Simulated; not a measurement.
Results of a calculation; reference values are marked as such.
Species: the plutonium ion Pu34+. Configuration: [Kr] 4d10 4f14 (the NIST ground configuration).

Level of theory: Dirac Kohn-Sham, PBE, spin-unpolarised, spherical densities, point nucleus (a radial shooting solver on a logarithmic mesh with Libxc functionals).

Energy parts (hartree):
| part | energy |
|---|---|
| total | -29135.9866 |
| kinetic | 36297.3841 |
| electron-nucleus | -73320.4437 |
| Hartree | 8344.4934 |
| exchange-correlation | -457.4205 |

Orbitals (lengths in bohr, moments of r in powers of bohr; r(max) is where P^2 peaks):
| orbital | occ. | eigenvalue (hartree) | r(max) |
|---|---|---|---|
| 1s1/2 | 2 | -4527.386 | 0.007793 |
| 2s1/2 | 2 | -884.1597 | 0.04691 |
| 2p1/2 | 2 | -854.4224 | 0.03329 |
| 2p3/2 | 4 | -697.4949 | 0.04249 |
| 3s1/2 | 2 | -252.8629 | 0.1324 |
| 3p1/2 | 2 | -239.4175 | 0.1225 |
| 3p3/2 | 4 | -202.9022 | 0.1406 |
| 3d3/2 | 4 | -181.9623 | 0.1079 |
| 3d5/2 | 6 | -174.6264 | 0.1127 |
| 4s1/2 | 2 | -92.12761 | 0.2932 |
| 4p1/2 | 2 | -86.01610 | 0.2888 |
| 4p3/2 | 4 | -76.12757 | 0.3230 |
| 4d3/2 | 4 | -66.48836 | 0.3095 |
| 4d5/2 | 6 | -64.64326 | 0.3190 |
| 4f5/2 | 6 | -52.00715 | 0.2674 |
| 4f7/2 | 8 | -51.49734 | 0.2714 |
| 5s1/2 | 0 | -45.45966 | 0.5766 |
| 5p1/2 | 0 | -42.79751 | 0.5854 |
| 5p3/2 | 0 | -39.50495 | 0.6396 |
| 5d3/2 | 0 | -35.34080 | 0.6575 |
| 5d5/2 | 0 | -34.71442 | 0.6720 |

The highest occupied level is 4f7/2 at -1401.3 eV. The density falls to 0.001 e/bohr^3 at r = 1.07 bohr. Summed over all electrons, <r^2> = 4.387 bohr^2, which gives a Langevin (diamagnetic) susceptibility term of -3.47 x 10^-6 cm^3/mol. For comparison, the ionisation energy in NIST's Atomic Spectra Database is 1340 eV (theoretical). In exact Kohn-Sham theory the highest level is minus the ionisation energy; the functional's error, spin-orbit coupling or QED terms that a run lacks, the filling of open shells and the uncertainty of a tabulated value can all part the two.

Timing: the run behind this needed 0.19 s on one thread (processor not recorded).
